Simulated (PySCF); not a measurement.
Isomers of C4HF5, one GFN2-xTB conformer each. Single-point energies are computed at PBE0/pcSseg-1 (PySCF, gas phase, no added dispersion term), electronic only.

Question: Rank them by PBE0/pcSseg-1 energy, lowest first (kcal/mol).
A. `[F:1]/[CH:2]=[C:3](/[F:4])[C:5]([F:6])=[C:7]([F:8])[F:9]` with C2–C3–C5–F6 -148°
B. `FC1=C(F)C(F)(F)[C@@H]1F`
C. `C1(F)=C[C@@]1(F)C(F)(F)F`
D. `FC1(F)C(C(F)(F)F)=C1`
E. `C#CC(F)(F)C(F)(F)F`

Answer: B (0.0), E (0.0), D (1.8), A (9.1), C (9.8).

As drawn, the lowest has a four-membered ring, which the highest lacks; the highest has a three-membered ring, which the lowest lacks. Neighbours under 2.5 kcal/mol apart (FC1=C(F)C(F)(F)[C@@H]1F and C#CC(F)(F)C(F)(F)F; C#CC(F)(F)C(F)(F)F and FC(F)(F)C1=CC1(F)F; F/C=C(/F)C(F)=C(F)F and FC1=C[C@@]1(F)C(F)(F)F) can change places with a better method, another conformer or zero-point energy. GFN2-xTB itself gives, in the same order: 0.0, 6.8, 10.8, 0.6, 16.7. Both levels put the same isomer lowest; measured from each level's own lowest isomer, the values differ by up to 9.0 kcal/mol (FC(F)(F)C1=CC1(F)F: 10.8 against 1.8).

Question: Which frontier levels, dipoles and rotational constants go with these structures?

Answer: 
```tsv
SMILES	HOMO (eV, PBE0/pcSseg-1)	LUMO (eV)	dipole (D)	A, B, C (MHz)
FC1=C(F)C(F)(F)[C@@H]1F	-8.73	-0.68	1.55	1910, 1616, 1078
C#CC(F)(F)C(F)(F)F	-9.46	-0.65	2.51	2203, 1521, 1315
FC(F)(F)C1=CC1(F)F	-9.19	-1.71	2.42	2960, 1007, 994.1
F/C=C(/F)C(F)=C(F)F	-7.26	-1.23	1.37	2024, 1433, 903.2
FC1=C[C@@]1(F)C(F)(F)F	-9.15	-0.60	2.56	2499, 1287, 1163
```

Run times: 5 timed runs behind this (PBE0/pcSseg-1 NMR shielding; inputs of 10 atoms) took 14 to 19 s of wall time each (median 16 s), on one thread of Arm Neoverse V1 or Arm Neoverse V2 (where recorded). Some hosts were shared with other jobs.
